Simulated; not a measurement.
Pulling on the B1–H2 bond in CH7BO (SMILES BC.O) (multiplicity 1 held, fragments rigid). Energies count from the point at 1.203 Å.
Geometry at that point (charge 0, multiplicity 1):
```xyz
10

B      0.672    -0.245    -0.232
H      1.318    -0.979     0.468
H      1.326     0.525    -0.895
C     -0.642    -0.831    -0.901
H     -1.271    -0.073    -1.384
H     -1.269    -1.396    -0.205
H     -0.349    -1.526    -1.695
O      0.048     0.854     1.027
H     -0.453     1.560     0.597
H      0.807     1.266     1.460
```

R- and RO- levels are restricted; in cc, def2 and unpolarised 6-31G sets they are followed outwards from rest. U- levels take the lowest unrestricted solution at each point, which mixes spins at long bonds. Active spaces are followed from a long bond inwards. Levels need not reach the same state.

Frozen-core correlation.

Codes used: the program. Each number belongs to the level named beside it.

Energies in eV.

| R (Å) | U-HF/cc-pVDZ | R-SCS-MP2/cc-pVDZ | U-SCS-MP2/cc-pVDZ | FIC-MRCISD+Q on CASSCF(2,2)/cc-pVDZ |
|---|---|---|---|---|
| 0.962 | 1.13 | 1.17 | 1.17 | 1.18 |
| 1.083 | 0.24 | 0.26 | 0.26 | 0.27 |
| 1.203 | 0.00 | 0.00 | 0.00 | 0.00 |
| 1.323 | 0.12 | 0.10 | 0.10 | 0.09 |
| 1.443 | 0.43 | 0.39 | 0.39 | 0.37 |
| 1.624 | 1.06 | 1.00 | 1.00 | 0.96 |
| 1.804 | 1.75 | 1.67 | 1.67 | 1.59 |
| 2.105 | 2.78 | 2.73 | 2.99 | 2.54 |
| 2.406 | 3.32 | 3.63 | 3.88 | 3.30 |
| 2.767 | 3.60 | 4.49 | 4.32 | 3.92 |
| 3.248 | 3.73 | 5.32 | 4.51 | 4.36 |
| 3.849 | 3.77 | 5.92 | 4.58 | 4.55 |

Doubts at one or more of the structures used: a spin-contaminated determinant (U-HF/cc-pVDZ, U-SCS-MP2/cc-pVDZ); a restricted determinant that unrestricted orbitals would lower (R-SCS-MP2/cc-pVDZ).
